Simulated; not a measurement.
# Molecular dynamics of BrH$_{5}$Sn

input.yaml

```yaml
crystal:
  periodic: [false, false, false]
  atoms:
    - { symbol: Sn, position_ang: [-0.175663, 0.0, -0.132757] }
    - { symbol: H, position_ang: [-0.041027, 0.0, 1.85759] }
    - { symbol: H, position_ang: [1.550468, 0.0, -0.021896] }
    - { symbol: H, position_ang: [-0.689066, 1.486572, -0.774285] }
    - { symbol: H, position_ang: [-0.689066, -1.486572, -0.774284] }
    - { symbol: Br, position_ang: [-2.743015, 0.0, 1.364424] }
    - { symbol: H, position_ang: [-0.964332, 0.0, 1.889308] }
basis:
  gaussian: { orbitals: def2-SVP }
hamiltonian:
  xc: pbe0
  dispersion: d4
md:
  timestep: 0.5
  n_steps: 200
  ensemble: nve
  temperature: 100.0
  initial_velocities: maxwell_boltzmann
  seed: 11499
```

Command:

```bash
$ dft run input.yaml --threads 1 --pin off --max-ram 2048MiB --backend cpu --events-out ev --progress --plain --runs-dir out
```

It starts at the highest image of a converged band, a first-order saddle point between two minima.

Output, in part (step lines, the closing report, with atoms numbered from 0):

```
md step     0: t =     0.00 fs  T =   100.0 K  F+E_penalty+E_count = -75940.47359264 eV  E_kin = 0.064630 eV  conserved = -75940.40896264 eV  (26 SCF iters)
md step     1: t =     0.50 fs  T =    98.8 K  F+E_penalty+E_count = -75940.47280586 eV  E_kin = 0.063849 eV  conserved = -75940.40895638 eV  (23 SCF iters)
md step     2: t =     1.00 fs  T =    95.7 K  F+E_penalty+E_count = -75940.47080651 eV  E_kin = 0.061864 eV  conserved = -75940.40894274 eV  (23 SCF iters)
md step     3: t =     1.50 fs  T =    91.1 K  F+E_penalty+E_count = -75940.46780725 eV  E_kin = 0.058884 eV  conserved = -75940.40892369 eV  (23 SCF iters)
md step     4: t =     2.00 fs  T =    85.4 K  F+E_penalty+E_count = -75940.46410792 eV  E_kin = 0.055206 eV  conserved = -75940.40890152 eV  (23 SCF iters)
md step     5: t =     2.50 fs  T =    79.2 K  F+E_penalty+E_count = -75940.46005954 eV  E_kin = 0.051181 eV  conserved = -75940.40887861 eV  (23 SCF iters)
md step     6: t =     3.00 fs  T =    73.0 K  F+E_penalty+E_count = -75940.45602549 eV  E_kin = 0.047168 eV  conserved = -75940.40885737 eV  (23 SCF iters)
md step     7: t =     3.50 fs  T =    67.3 K  F+E_penalty+E_count = -75940.45234380 eV  E_kin = 0.043504 eV  conserved = -75940.40883978 eV  (23 SCF iters)
[... lines left out ...]
Total energy: -75941.26866834 eV, -2790.7901487210 hartree
Atom 0 at    -0.472338     0.025205    -0.036523 Å, force     4.493735    -0.737000    -3.815064 eV/Å
Atom 1 at     3.330589    -1.986918     7.329948 Å, force     0.497654    -0.040229     0.002711 eV/Å
Atom 2 at     0.948889     0.802210     0.447890 Å, force    -0.030409     0.219068     0.305398 eV/Å
Atom 3 at    -1.143534     0.514941    -1.515034 Å, force     0.359370     0.449877    -0.442255 eV/Å
Atom 4 at    -0.241113    -1.639759    -0.340096 Å, force     0.403995    -0.164271     0.141125 eV/Å
Atom 5 at    -2.381904     0.015993     1.081778 Å, force    -5.226563     0.232266     3.810994 eV/Å
Atom 6 at     2.585716    -1.926581     7.325736 Å, force    -0.497781     0.040289    -0.002909 eV/Å
Dipole moment:     0.273147     0.093409    -0.001759 e Å
```

The steps, from the saved trajectory:

```csv
time (fs),T (K),potential energy less start (eV),conserved less start (meV/atom)
0,100,0.000,0.00
3,73,0.018,0.02
6,57,0.028,0.02
9,67,0.021,0.01
12,62,0.025,0.02
15,84,0.010,0.01
18,124,-0.016,0.02
21,216,-0.075,0.03
24,416,-0.204,0.01
27,672,-0.370,0.01
30,940,-0.543,0.00
33,1206,-0.715,-0.02
36,1413,-0.849,0.00
39,1597,-0.967,0.02
42,1790,-1.092,0.00
45,1940,-1.189,-0.01
48,2057,-1.265,-0.01
51,2145,-1.322,0.00
54,2180,-1.344,0.02
57,2219,-1.370,0.01
60,2267,-1.401,-0.01
63,2295,-1.419,0.00
66,2365,-1.464,0.02
69,2467,-1.530,0.02
72,2569,-1.596,0.01
75,2681,-1.668,-0.02
78,2745,-1.710,-0.02
81,2738,-1.705,0.00
84,2666,-1.659,-0.01
87,2472,-1.533,-0.02
90,2191,-1.351,-0.02
93,1890,-1.157,-0.01
96,1583,-0.958,0.02
99,1361,-0.815,0.04
```

The run went to its last step. The conserved energy stayed within 0.048 meV per atom of its start (net change 0.04 meV per atom), so the integration is sound. The kinetic energy rose, since the run started high on the potential surface and went downhill. It ends in pieces (BrH3Sn + H2), so much of that is their flight and rotation, not heat. A run of 0.1 ps of so small a system gives no equilibrium averages. The orbitals stay closed-shell, which can raise the energy where a bond breaks towards radicals; this wasn't checked here.

Between its relaxed ends the band would form Sn1–Br6, H2–H7 and break Sn1–H2, Br6–H7. These pairs go: Sn1–Br6 2.97 → 2.21 Å, H2–H7 0.92 → 0.75 Å, Sn1–H2 1.99 → 8.53 Å, Br6–H7 1.85 → 8.21 Å. In the last frame they stand as after the step (other bonds may differ from the relaxed reactants and products). It ends as BrH3Sn + H2. Pairs count as bonded within 1.25 times the sum of covalent radii (0.12 Å more for H–H).

Last frame:

```xyz
7
Properties=species:S:1:pos:R:3
Sn -0.472 0.025 -0.036
H 3.331 -1.987 7.330
H 0.949 0.802 0.448
H -1.143 0.515 -1.515
H -0.241 -1.640 -0.340
Br -2.382 0.016 1.082
H 2.586 -1.927 7.326
```

The run took 12 min on 1 thread of Arm Neoverse V1 (shared host), peak memory 0.21 GiB.
